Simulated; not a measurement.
Calculated with an electronic-structure code (gas phase, PBE0-D4/def2-TZVP geometries, no zero-point term in ΔE). CCSD(T)/CBS is the MP2 limit (def2-TZVPP, def2-QZVPP) plus CCSD(T) − MP2 in def2-TZVPP, frozen cores. Functionals use def2-TZVPP. B3LYP here is the variant with VWN-RPA as its local correlation; programs differ in this. def2 core potentials past Kr. For In outer-core shells are correlated without core-valence functions, which leaves a few kJ/mol of doubt a bond. Each species was taken in one conformer, which may not be the lowest.

Consider the substitution at a C–In bond: `O=[CH][InH2]` + `OC(F)(F)F` → `O=COC(F)(F)F` + `[InH3]`.

`O=[CH][InH2]`:

```xyz
6

O     0.918    0.496    1.697
C    -0.120    0.184    1.171
In   -0.011   -0.183   -1.011
H    -1.040    0.103    1.800
H    -0.180    1.152   -2.088
H     0.433   -1.752   -1.569
```

`OC(F)(F)F`:

Z-matrix (Å, degrees):
```
C
F 1 1.340
F 1 1.319 2 108.6
O 1 1.341 2 112.3 3 -120.0
F 1 1.340 2 106.5 3 116.8
H 4 0.964 1 109.1 2 -59.9
```

`O=COC(F)(F)F`:

```xyz
8

O     0.310    1.342    1.258
C    -0.078    0.229    1.346
O    -0.256   -0.648    0.310
C     0.032   -0.238   -0.972
F    -0.225   -1.266   -1.760
F    -0.724    0.782   -1.341
F     1.304    0.095   -1.107
H    -0.363   -0.296    2.267
```

`[InH3]`:

Cartesian coordinates in Å:
```
In 0.000 0.000 0.000
H 1.687 0.352 -0.046
H -0.734 -0.875 -1.292
H -0.953 0.523 1.338
```

```
   level  ΔE (kJ/mol)
  PBE-D4        -25.2
BHLYP-D4        -31.5
  B2PLYP        -25.8
   B3LYP        -23.4
```

Q: What does CCSD(T)/CBS give? (Best estimate.)

A: Computed: -20.9 kJ/mol. The listed levels differ from it by -4.3, -10.6, -4.9, -2.5 kJ/mol.

Largest T1 diagnostic among the species: 0.017.

Leaving LDA and LC-ωPBE aside and taking each functional with its dispersion term where it has one, the values, not all of them listed here, spread over 20.3 kJ/mol, from B97M-V to BLYP-D4. LDA lies −18.7 kJ/mol from PBE without D4. At CCSD(T), def2-SVP lies −23.9 kJ/mol from the extrapolated value and def2-TZVPP −5.8 kJ/mol. From BLYP to BHLYP (50 % exact exchange), in def2-TZVPP and without D4, ΔE moves by −13.6 kJ/mol.

CCSD(T)/CBS has its own doubt, a few kJ/mol and more with outer-core shells, so smaller differences from it don't rank the levels.

Wall-clock times of runs on species here (4 to 8 atoms): PBE-D4/def2-TZVPP single point (4 runs), 0.9 to 1.9 s each on 2 to 4 threads; BLYP-D4/def2-TZVPP single point (4 runs), 0.75 s to 2.4 min each on 2 to 4 threads; LC-wPBE/def2-TZVPP single point, 2 s on 2 threads; MP2/def2-QZVPP single point (3 runs), 7.5 to 11 s each on 2 to 4 threads; CCSD(T)/def2-TZVPP single point (4 runs), 3.8 to 75 s each on 2 to 4 threads; PBE0-D4/def2-TZVP vibrational analysis (4 runs), 30 to 60 s each on 2 to 4 threads. They ran on AMD EPYC 9R45 or Arm Neoverse V1 (where recorded). Some hosts were shared with other jobs. The program was a development build.
